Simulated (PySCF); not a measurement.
Isomers C8H12F2:

A. `InChI=1S/C8H12F2/c1-6-4-2-3-5-7(6)8(9)10/h7-8H,1-5H2/t7-/m0/s1`
B. SMILES C=C(CC)/C(C)=C\C(F)F
C. SMILES [C@H](C(=C)C)(C)[C@H]1[C@H](F)[C@@H]1F

Spectrum 1. 1H NMR (400 MHz, computed): δ 6.50 (m, 1H), 5.77 (m, 1H), 5.54 (m, 1H), 5.49 (m, 1H), 2.12 (q, 2H), 2.09 (s, 3H), 1.24 (t, 3H). 13C{1H} NMR (computed): δ 158.8 (C), 158.7 (C), 128.9 (CH), 125.2 (CH2), 119.9 (CH), 31.9 (CH2), 25.4 (CH3), 21.3 (CH3).

Spectrum 2. 1H NMR (400 MHz, computed): δ 5.10 (m, 1H), 4.95 (m, 1H), 4.10 (m, 1H), 4.06 (m, 1H), 1.99 (s, 3H), 1.41 (m, 1H), 1.32 (m, 3H), 1.23 (m, 1H). 13C{1H} NMR (computed): δ 158.0 (C), 117.8 (CH2), 79.8 (CH), 76.3 (CH), 46.7 (CH), 31.4 (CH), 22.0 (CH3), 19.9 (CH3).

Spectrum 3. 1H NMR (400 MHz, computed): δ 6.09 (m, 1H), 5.24 (br s, 1H), 5.07 (br s, 1H), 2.34 (m, 1H), 2.24 (m, 1H), 2.12 (m, 1H), 2.05 (m, 1H), 1.89 (m, 1H), 1.87 (m, 1H), 1.41 (m, 1H), 1.28 (m, 1H), 0.96 (m, 1H). 13C{1H} NMR (computed): δ 155.0 (C), 125.0 (CH), 113.1 (CH2), 51.8 (CH), 41.7 (CH2), 33.6 (CH2), 33.3 (CH2), 29.7 (CH2).

Method: shieldings: GIAO PBE0/pcSseg-1, coordinates at the GFN2-xTB level, in PySCF 2.14 (relativity neglected, one averaged value for each set of equivalent atoms, no solvent model, a single conformation).

δ = σ(ref) − σ, references computed at the same level: 1H (31.72 ppm), 13C (186.93 ppm) vs TMS. Splittings of carbon signals by F and P are missing where no couplings were computed. Where no couplings were computed, multiplicities follow the n + 1 count of equivalent neighbours, and m marks all less simple cases (inequivalent or close neighbours, rings, F or P nearby). Shifts are as computed. Against solution values, carbons near 30 ppm lie about +3 ppm off and those near 130 ppm about +5 ppm. Of 1211 compounds with measured shifts, 218 miss one by over three times the rms of a fit or turn the order of signals round; such compounds aren't used in these exercises.

**Question.** Which spectrum belongs to which compound?

**Answer.** 1–B, 2–C, 3–A.

- Spectrum 1 (B): 8 13C signals; δC 158.8 is a fully substituted alkene carbon; δC 158.7 is a fully substituted alkene carbon.
- Spectrum 2 (C): 8 13C signals; δC 158.0 is a fully substituted alkene carbon; δC 117.8 is a terminal =CH2 carbon.
- Spectrum 3 (A): 8 13C signals; δC 155.0 is a fully substituted alkene carbon; δC 125.0 is an sp3 CH bonded to 2 F.

Run times: 3 timed runs behind this (PBE0/pcSseg-1 NMR shielding; inputs of 22 atoms) took 46 s to 1.7 min of wall time each, on one thread of Arm Neoverse N1 (where recorded). Some hosts were shared with other jobs.
